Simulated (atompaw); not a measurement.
## neptunium: PAW (atompaw) pseudisation with LDA (PW92), scalar-relativistic reference atom.

The input file (atompaw 4.2.0.5):

```
Np 93
LDA-PW scalarrelativistic loggrid 2001 logderivrange -7 5 301
7 7 6 5 0 0
7 0 0
7 1 0
6 2 1
5 3 4
0 0 0
c
c
c
c
c
v
v
c
c
c
c
v
v
c
c
c
v
c
v
3
3.00 2.25 2.90 1.95
n
n
y
0.25
n
y
-0.15
n
custom rrkj vanderbiltortho sinc
4 1 troulliermartins
2.65
3.00
3.00
3.00
3.00
3.00
1.90
1.90
PWSCFOUT
UPFDX 0.0125d0 UPFXMIN -7.d0 UPFZMESH 93.d0
END
```

Command:

```bash
atompaw < Np.input > Np.log
```

The program printed (summary file):

```
Completed calculations for Np (AE)

 Exchange-correlation type: LDA, Perdew-Wang correlation

 Radial integration grid is logarithmic
 r0 =   7.4649135E-05 h =   6.9423696E-03   n =      2001 rmax =   8.0000000E+01

 Scalar relativistic calculation

 AEatom converged in  35 iterations
   nz     =  93.00
   delta  =       5.862284357446E-17

 All Electron Orbital energies:
  n  l      occupancy      energy
  1  0      2.0000000E+00 -8.7577679E+03
  2  0      2.0000000E+00 -1.6452168E+03
  3  0      2.0000000E+00 -4.1764729E+02
  4  0      2.0000000E+00 -1.0786160E+02
  5  0      2.0000000E+00 -2.4952270E+01
  6  0      2.0000000E+00 -4.6751413E+00
  7  0      0.0000000E+00 -1.1334140E+00
  2  1      6.0000000E+00 -1.3612749E+03
  3  1      6.0000000E+00 -3.3909900E+02
  4  1      6.0000000E+00 -8.2226969E+01
  5  1      6.0000000E+00 -1.6956071E+01
  6  1      6.0000000E+00 -2.7542648E+00
  7  1      0.0000000E+00 -7.5498177E-01
  3  2      1.0000000E+01 -2.7226632E+02
  4  2      1.0000000E+01 -5.6897712E+01
  5  2      1.0000000E+01 -8.6778217E+00
  6  2      1.0000000E+00 -1.0693394E+00
  4  3      1.4000000E+01 -3.0172560E+01
  5  3      4.0000000E+00 -1.3044241E+00

 Total energy
   Total                    :   -57504.66808298217802

 ---
 Completed calculations for Np (SC)

 Exchange-correlation type: LDA, Perdew-Wang correlation

 Radial integration grid is logarithmic
 r0 =   7.4649135E-05 h =   6.9423696E-03   n =      2001 rmax =   8.0000000E+01

 Scalar relativistic calculation

 SCatom converged in   2 iterations
   nz     =  93.00
   delta  =       1.930754618859E-17

 Valence Electron Orbital energies:
  n  l      occupancy      energy
   6  0      2.0000000E+00 -4.6751413E+00
   7  0      0.0000000E+00 -1.1334140E+00
   6  1      6.0000000E+00 -2.7542648E+00
   7  1      0.0000000E+00 -7.5498177E-01
   6  2      1.0000000E+00 -1.0693394E+00
   5  3      4.0000000E+00 -1.3044241E+00

 Total energy
   Total                    :   -57504.66808298779506
   Valence                  :    -1032.67914543912661

 PAW parameters:
       lmax =            3
         rc =    3.0198416647926356
        irc =         1529
   rc_shape =    2.2560522857597936
    rc_vloc =    2.9168132863624576
    rc_core =    1.9499847556215462
   Vloc: Norm-conserving Troullier-Martins with l= 4;e=   1.0000E+00
   Projector type: RRKJ pseudization + Vanderbilt ortho.
   Sinc^2 compensation charge shape zeroed at   2.2561E+00

 Number of basis functions     8
 No.   n  nodes  l      Energy         Cp coeff         Occ
  1    6    5    0   -0.4675141E+01  0.3729089E+00  0.2000000E+01
  2    7    6    0   -0.1133414E+01  0.2444043E+01  0.0000000E+00
  3    6    4    1   -0.2754265E+01 -0.2267053E+01  0.6000000E+01
  4    7    5    1   -0.7549818E+00 -0.1011200E+01  0.0000000E+00
  5    6    3    2   -0.1069339E+01 -0.1778864E+02  0.1000000E+01
  6  999    4    2    0.2500000E+00 -0.4120293E+00  0.0000000E+00
  7    5    1    3   -0.1304424E+01 -0.5790264E+01  0.4000000E+01
  8  999    2    3   -0.1500000E+00 -0.6686487E+01  0.0000000E+00

 Eigenvalues of overlap operator (in the basis of projectors):
    1        4.50693932E-02
    2        5.04184600E-02
    3        3.24539691E-01
    4        4.07922364E+00
    5        1.20546729E+01
    6        1.71128651E+01
    7        3.95242358E+01
    8        9.49928337E+01

 Orbital leakage outside PAW augmentation regions
   orb  is_core?  %out_of_sphere
   1 0    T           0.00
   2 0    T           0.00
   3 0    T           0.00
   4 0    T           0.00
   5 0    T           0.00
   6 0    F           0.38
   7 0    F          64.06
   2 1    T           0.00
   3 1    T          -0.00
   4 1    T          -0.00
   5 1    T           0.00
   6 1    F           3.29
   7 1    F          86.69
   3 2    T           0.00
   4 2    T          -0.00
   5 2    T           0.00
   6 2    F          32.27
   4 3    T           0.00
   5 3    F           2.49

 Summary of PAW energies
   Total valence energy     :  -1032.67918064033552
   Smooth energy            :     34.34472823066061
   One center               :  -1067.02390887099614
   Smooth kinetic           :     30.38922894810145
   Vloc energy              :     -6.37412788064137
   Smooth exch-corr         :    -11.13499302265993
   One-center xc            :   -922.23926478490819
```

The run took about 8.4 s on one core of a shared server CPU.
